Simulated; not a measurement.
Relaxations of different proposals for one formula. [Ti(OH)4]+. Multiplicity 2 throughout.

Start A:

```xyz
9

Ti     0.0746    -0.0574    -0.0311
O      0.0746    -0.0574     1.6921
H     -0.2649     0.4067     2.4592
O      1.7029    -0.0574    -0.6068
H      2.2932     0.6820    -0.7803
O     -0.7463     1.3645    -0.6116
H     -1.2672     1.3921    -1.4205
O     -0.7457    -1.4782    -0.6111
H     -1.1211    -2.1949    -0.0900
```
Charge +1, spin multiplicity 2.

Calculation: PBE0/def2-TZVP, unrestricted as run.

|  | start | first stationary point | final structure | point group | ΔE (kcal/mol) |
|---|---|---|---|---|---|
| A | ligands placed rigidly round Ti1: tetrahedral | minimum | same bonds, four-coordinate with largest angles of 118° and 114°; against D: sorted bond angles differing by up to 15° | Cs | 1.8 |
| B | ligands placed rigidly round Ti1: trigonal monopyramidal | minimum | same bonds, four-coordinate with largest angles of 118° and 114°; against D: sorted bond angles differing by up to 14° | Cs | 1.8 |
| C | ligands placed rigidly round Ti1: seesaw | minimum | same bonds, four-coordinate with largest angles of 119° and 116° | C2 | 0.0 |
| D | ligands placed rigidly round Ti1: square planar | minimum | same bonds, four-coordinate with largest angles of 119° and 116° | C2 | 0.0 |
| E | ligands placed rigidly round Ti1: square pyramidal cap | minimum | same bonds, four-coordinate with largest angles of 118° and 114°; against D: sorted bond angles differing by up to 15° | Cs | 1.8 |

ΔE is the electronic energy of the final structure above the lowest one found. Bonds are judged by distance (1.2 times the sum of covalent radii, 1.32 for bridging hydrogen, 1.5 where pieces are held stiffly; atoms across a flat four-ring of two O, N, S or halogen bridges, and doubly bridged s-block atoms, are not joined). An optimiser finds the nearest stationary point, so a lower structure may exist.
The multiplicity was held at 2; other spin states were not compared, and one may lie lower.
